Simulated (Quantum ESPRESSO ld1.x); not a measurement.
Values are calculated unless marked as measured or tabulated.
Species: Po4+. Configuration: [Xe] 4f14 5d10 6s1 7s1 (not the ground configuration).

Code: ld1.x of Quantum ESPRESSO 7.5. Model: Dirac Kohn-Sham, LDA (Slater exchange, VWN5 correlation), spin-unpolarised, spherical densities, point nucleus.

Energy parts (eV):
total: -604952
kinetic: 710875
electron-nucleus: -1533291
Hartree: 228177
exchange-correlation: -10714

Orbitals (lengths in bohr, moments of r in powers of bohr; <r^-3> diverges for s and p1/2; r(max) is where P^2 peaks):
orbital  occ.  eigenvalue (eV)  r(max)  <r^-3>       <r^4>
1s1/2       2         -93090.3  0.0095       -   3.137e-07
2s1/2       2         -16825.6   0.055       -  0.00004449
2p1/2       2         -16177.5   0.041       -  0.00002608
2p3/2       4         -13723.0   0.048   25460  0.00004329
3s1/2       2         -4118.31   0.157       -    0.001601
3p1/2       2         -3824.91   0.146       -    0.001381
3p3/2       4         -3273.54   0.162    6069    0.002003
3d3/2       4         -2793.57   0.125    1069    0.001302
3d5/2       6         -2677.09   0.129   863.3    0.001453
4s1/2       2         -993.049   0.351       -     0.03453
4p1/2       2         -865.000   0.348       -     0.03612
4p3/2       4         -727.932   0.380    1516     0.05143
4d3/2       4         -519.841   0.368   244.3     0.05799
4d5/2       6         -494.266   0.380   192.4     0.06430
4f5/2       6         -223.297   0.332   43.58     0.08892
5s1/2       2         -218.304   0.751       -      0.7646
4f7/2       8         -217.311   0.337   41.19     0.09393
5p1/2       2         -173.014   0.788       -      0.9982
5p3/2       4         -145.478   0.860   301.1       1.470
5d3/2       4         -81.2919   0.977   35.12       3.347
5d5/2       6         -77.6932    1.01   27.15       3.780
6s1/2       1         -58.4464    1.70       -       20.48
6p1/2       0         -46.5262    1.88       -       33.06
6p3/2       0         -42.0372    2.07   49.94       46.53
6d3/2       0         -27.2322    2.72   5.043       141.0
6d5/2       0         -26.7083    2.79   4.025       152.4
7s1/2       1         -25.9837    3.60       -       302.4

The highest occupied level is 7s1/2 at -25.984 eV. The configuration is held as typed, so some empty levels lie below it. Summed over all electrons, <r^2> = 48.07 bohr^2, which gives a Langevin (diamagnetic) susceptibility term of -38.1 x 10^-6 cm^3/mol.

Run time: the calculation behind this took 1.9 s (wall time) on one thread (processor not recorded).
